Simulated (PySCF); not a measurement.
**How methods differ on the ionisation energy of Bh¹⁰¹⁺**

Bh¹⁰¹⁺ [He] 2s2 2p2 (3P) → Bh¹⁰²⁺ [He] 2s2 2p1 (2P), as a difference of total energies. All numbers are calculated (PySCF 2.14, the spin-free X2C one-electron Hamiltonian (Gaussian nucleus), in an even-tempered Gaussian basis (17 s from 100 bohr⁻², ratio 2.2; 14 p from 130 bohr⁻², ratio 2.2; 5 d from 490 bohr⁻², ratio 2.4; 5 f from 730 bohr⁻², ratio 2.4; 4 g from 1100 bohr⁻², ratio 2.4)). Correlated levels: nothing frozen; virtual orbitals above 40 to 60 times the deepest correlated orbital energy dropped. The calculations carry no spin-orbit coupling.

```json
{"method": "UHF", "ionisation energy (eV)": "39799.5"}
{"method": "LDA", "ionisation energy (eV)": "39785.1"}
{"method": "PBE", "ionisation energy (eV)": "39796.7"}
{"method": "PBE0", "ionisation energy (eV)": "39797.6"}
{"method": "r2SCAN", "ionisation energy (eV)": "39807.4"}
{"method": "r2SCANh", "ionisation energy (eV)": "39806.7"}
{"method": "TPSSh", "ionisation energy (eV)": "39798.2"}
{"method": "MP2 (all electrons)", "ionisation energy (eV)": "39800.3"}
{"method": "SCS-MP2 (all electrons)", "ionisation energy (eV)": "39800.0"}
```

Spin-orbit coupling is strong in these open shells (close to jj coupling). The scalar numbers leave it out and a first-order estimate fails, so it can dominate the gap to the real levels.

For this ion Breit and QED terms and the two-electron picture change, all absent here, outweigh the differences among the correlated methods.

For comparison: 46100 ± 500 eV (theoretical estimate listed by NIST; NIST Atomic Spectra Database, ionization energies).
